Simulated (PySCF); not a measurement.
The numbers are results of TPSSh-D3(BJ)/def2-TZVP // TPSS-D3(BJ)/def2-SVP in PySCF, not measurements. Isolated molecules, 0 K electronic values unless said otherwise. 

Reference species: [Cu(CO)(CH3)] (neutral, multiplicity 1).

The coordination number is 2 and the charge on the central atom (meta-Löwdin) is 0.53 e.

Changed species: [Cu(NH3)(H)] (L = NH3, X = H; the reference has L = CO, X = CH3).

Q: Give the shifts of the coordination number and charge on the central atom (meta-Löwdin).

A: the coordination number is nearly the same; the charge on the central atom (meta-Löwdin) falls by 0.35 e, to 0.18 e.
